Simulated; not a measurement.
Species: the fermium ion Fm+. Configuration: [Hg] 5f(up 6, down 6) 7s2 6p(up 2.5, down 2.5) (fractional occupations, a model configuration).

Method: scalar-relativistic Kohn-Sham, SCAN, spin-polarised, spherical densities, finite nucleus; meta-GGA in the generalised Kohn-Sham scheme; Fermi nuclear charge, rms radius 5.89 fm (estimated from 0.836 A^(1/3) + 0.57 fm); computed with a radial shooting solver on a logarithmic mesh with Libxc functionals.

Energy parts (hartree):
| part | energy |
|---|---|
| total | -34696.7356 |
| kinetic | 42396.2298 |
| electron-nucleus | -89266.1471 |
| Hartree | 12724.5894 |
| exchange-correlation | -551.4077 |

Orbitals (lengths in bohr, moments of r in powers of bohr; r(90%) holds 90 % of the orbital's charge):
orbital  occ.  eigenvalue (hartree)       <r^4>      <r^2>  r(90%)      <r>
1s          2             -5244.743   1.240e-07  0.0002050  0.0224  0.01200
2s          2             -1015.274  0.00001622   0.003024  0.0789  0.05030
2p          6             -816.0053  0.00001625   0.002844  0.0789  0.04810
3s          2             -263.9096   0.0005697    0.01940   0.191   0.1300
3p          6             -209.4670   0.0007308    0.02160   0.204   0.1363
3d         10             -168.0530   0.0005735    0.01816   0.193   0.1247
4s          2             -70.98370     0.01103    0.08798   0.399   0.2793
4p          6             -53.21747     0.01603     0.1051   0.439   0.3044
4d         10             -37.36200     0.01976     0.1138   0.464   0.3148
4f         14             -21.37616     0.02013     0.1079   0.467   0.3048
5s          2             -16.61540      0.1804     0.3600   0.799   0.5677
5p          6             -10.94270      0.3043     0.4633   0.911   0.6428
5d         10              -5.50651      0.5863     0.6247    1.08   0.7418
5f         12              -0.59630       4.752      1.466    1.75    1.092
6s          2              -2.60695       4.531      1.770    1.79    1.258
6p          5              -1.32847       12.27      2.843    2.30    1.589
7s          2              -0.40997       225.3      12.34    4.79    3.318

The highest occupied level is 7s at -11.156 eV. The density falls to 0.001 e/bohr^3 at r = 4.69 bohr. The electron density at the nucleus is 1.368e+07 e/bohr^3 (large components only).

The run behind this took 0.93 s on one thread (processor not recorded).
